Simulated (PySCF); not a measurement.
H6BP, charge -1, doublet, at a GFN2-xTB geometry (a state made from the parent by changing its charge; the spin is typed, not shown lowest) (in this run its highest filled SCF level lies above zero, so its values depend strongly on the basis, on diffuse functions most of all). Base run: SVWN5/6-31G** in PySCF.

Here is a job for PySCF.
```python
from pyscf import gto, scf, dft

mol = gto.Mole()
mol.atom = '''
    B     0.359092    1.092579    0.709708
    H     1.497031    1.004533    1.103389
    H     0.224572    2.014918   -0.057943
    H    -0.426166    1.128521    1.626417
    P    -0.086713   -0.515713   -0.305301
    H     0.265643   -0.118857   -1.739069
    H    -1.417698   -0.312391   -0.677803
    H    -0.638154   -1.443922    0.775986
'''
mol.basis = '6-31g**'
mol.charge = -1
mol.spin = 1
mol.verbose = 4
mol.build()

mf = dft.UKS(mol)
mf.xc = 'lda,vwn'
mf.kernel()
```

Variants of this job, named by their change:

```csv
change,ΔE vs base (mEh),fitting functions
base,0.000,-
auxbasis = autoaux,-0.118,418
auxbasis = def2-tzvp-ri,-15.497,279
auxbasis = even-tempered beta=3.0,-1.328,316
auxbasis = cc-pvqz-jkfit,-0.013,560
auxbasis = even-tempered beta=2.0,-0.037,437
auxbasis = def2-svp-ri,-561.1,194
auxbasis = def2-universal-jfit,-0.337,166
auxbasis = def2-universal-jkfit,-0.071,311
auxbasis = even-tempered beta=1.6,-0.010,676
```

A fitting set is made for a task (jfit for Coulomb, jkfit for Coulomb and exchange, ri for correlation) and for a family of orbital bases.

Open shells are given as the SCF converged; they aren't shown to be the lowest states, and a large step between rows can be another state.
